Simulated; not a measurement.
```yaml
crystal:
  periodic: [false, false, false]
  atoms:
    - {symbol: In, position_ang: [-3.403632, 1.125340, -0.400219]}
    - {symbol: In, position_ang: [-1.069960, -1.369900, 2.408584]}
    - {symbol: In, position_ang: [0.863239, -3.157619, 0.114399]}
    - {symbol: In, position_ang: [-1.211104, 1.200902, -3.157784]}
    - {symbol: In, position_ang: [1.012068, -1.016626, -2.709111]}
    - {symbol: In, position_ang: [-1.759838, -1.305812, -1.086486]}
    - {symbol: In, position_ang: [-1.563352, 1.580459, 1.919488]}
    - {symbol: In, position_ang: [2.222995, -2.236477, 2.584231]}
    - {symbol: In, position_ang: [1.290401, 1.786129, -1.024784]}
    - {symbol: In, position_ang: [-1.116566, 3.493809, -0.359174]}
    - {symbol: In, position_ang: [3.172706, -0.852413, 0.135140]}
    - {symbol: In, position_ang: [1.367341, 1.081385, 2.438927]}
    - {symbol: N, position_ang: [-2.287155, -0.449851, 0.846183]}
    - {symbol: N, position_ang: [-2.899193, 0.187172, -2.212457]}
    - {symbol: N, position_ang: [-2.872422, 2.854028, 0.777706]}
    - {symbol: N, position_ang: [-0.136553, -2.551246, -1.626661]}
    - {symbol: N, position_ang: [0.214705, -3.000063, 2.210523]}
    - {symbol: N, position_ang: [2.953166, -2.950917, 0.600548]}
    - {symbol: N, position_ang: [0.043892, -0.047617, -4.270090]}
    - {symbol: N, position_ang: [-0.218605, 2.857086, -2.163953]}
    - {symbol: N, position_ang: [2.491206, 0.143188, -1.580753]}
    - {symbol: N, position_ang: [-0.525155, 0.502207, 3.403692]}
    - {symbol: N, position_ang: [2.978375, -0.227744, 2.238293]}
    - {symbol: N, position_ang: [0.453441, 2.354578, 0.913760]}
basis:
  gaussian: {orbitals: def2-SVP, initial_orbitals: start.molden}
hamiltonian: {xc: pbe}
correlation: {method: rpa}
scf: {omitted_lower_state_checks: [starts]}
```

The file start.molden holds the orbitals of an earlier run on this structure, at another level or in another basis.

```sh
$ dft run in.yaml --threads 2 --pin off --events-out ev --progress --plain --max-ram 22528MiB --backend cuda --devices 0, --max-vram 18GiB
```

Shortened log:

```
Functional definition: PBE
5748 factors; integrals over basis functions are off by at most 2.2e-4 eV
mean field evaluation 1: about -79928.4396 eV, gradient 1.5e1 eV
mean field evaluation 2: about -79929.4895 eV, gradient 1.0e0 eV
mean field evaluation 4: about -79929.4962 eV, gradient 2.5e0 eV
mean field evaluation 8: about -79929.5158 eV, gradient 5.7e-3 eV
mean field -79929.51584462 eV, -2937.3555291182 hartree, gradient 1.8e-6 eV, S^2 0.000000; 0 other end points of the search recorded, 0 dependent functions left out; unrestricted orbitals would lower it
mean field evaluation 16: about -79532.5677 eV, gradient 1.4e1 eV
60 core orbitals not correlated: weight in the atoms' cores, before any rotation towards them, 1.000 or more for the frozen orbitals, at most 0.000 for the correlated occupied ones
reference -79521.50685353 eV, -2922.3614752538 hartree; 108, 108 occupied and 312, 312 virtual orbitals, 5748 factors
Error: the energy between an occupied orbital and the lowest state that it is excited into in its spin channel is -0.0693 eV and must be positive: a state without a gap has no random-phase energy
```

Question: Can the result of this run be used?

Answer: No. The run stopped with an error. The reference has no gap: an occupied orbital lies above an empty one, and the correlation energy can't be formed.

Time and hardware: the run behind this (24 atoms in its input) lasted 24 s of wall time on one NVIDIA H100 GPU, with 2 threads of AMD EPYC 7R13. The host and GPU were shared, and the program was a development build.
